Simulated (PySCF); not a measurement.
Species: C6H4ClF.
Numbering: `[F:1][c:2]1[cH:3][cH:4][cH:5][cH:6][c:7]1[Cl:8]`

Probes without a nucleus sit at each ring's centroid and 1 Å off its mean plane on both sides; NICS is minus the shielding there, NICSzz its component along the normal. Level: GIAO B97-2/pcSseg-2 (PySCF, non-relativistic, gas phase) on the PBE0-D3(BJ)/def2-TZVP geometry, one conformer.

Ring bond lengths (Å): C2–C3 1.381, C3–C4 1.386, C4–C5 1.387, C5–C6 1.385, C6–C7 1.387, C7–C2 1.388.

Q: What do the NICS probes read (ppm)?

A: 
```tsv
ring	type	NICS(0)	NICS(1), two faces	NICS(1)zz, two faces	rms pucker (Å)	centre to ring atoms, mean (Å)
C2–C3–C4–C5–C6–C7	6-membered carbocycle; formal bonds all aromatic	-10.4	-9.9 / -9.9	-27.0 / -27.0	0.00	1.39
```

Q: What do they say, and how far can they be read as aromaticity?

A: 
- C2–C3–C4–C5–C6–C7: mean NICS(1)zz -27.0 ppm, shielded. The ring is flat and has no four-coordinate atom; by the NICS criterion it is aromatic.

Q: How equal are the bonds by HOMA? HOMA takes Krygowski's 1993 parameters.

A: 
- C2–C3–C4–C5–C6–C7: HOMA 1.00 = 1 − EN − GEO, with mean bond length 1.386 Å, EN = α(Ropt − mean)² = 0.001 and GEO = α × variance = 0.001. The geometric and the magnetic index point the same way.

Q: What is the mean of the two in-plane components of NICS at the first NICS(1) probe listed for ring C2–C3–C4–C5–C6–C7, 1 Å off the ring?

A: The isotropic value is a third of the trace: (3 × -9.9 − (-27.0))/2 = -1.4 ppm.

Q: Give the inner angles of the rings.

A: 
- C2–C3–C4–C5–C6–C7: C2 121.1°, C3 119.4°, C4 120.1°, C5 120.2°, C6 120.1°, C7 119.2°; sum 720.0° against 720° for a flat convex ring.

Q: How do the values depend on the level or the medium?

A: 
| level | NICS(0), C2–C3–C4–C5–C6–C7 | mean NICS(1)zz, C2–C3–C4–C5–C6–C7 |
| --- | --- | --- |
| B97-2/pcSseg-2, gas | -10.4 | -27.0 |
| KT3/pcSseg-2, gas | -10.2 | -25.9 |
| PBE0/pcSseg-2, gas | -10.3 | -27.1 |
| wB97X-D/pcSseg-2, gas | -10.2 | -27.3 |
| WP04/pcSseg-2, IEF-PCM chloroform | -10.8 | -26.5 |
| wB97X-D/pcSseg-2, IEF-PCM chloroform | -10.2 | -27.4 |

The geometry is the same throughout; the continuum's cavity takes Bondi-type radii × 1.2.

Hardware: an AMD EPYC with 2 threads (shared host). Cost: 66 s wall, 2.5 min CPU, 2.4 GiB resident at most. This is the whole shielding run at B97-2/pcSseg-2, SCF included.
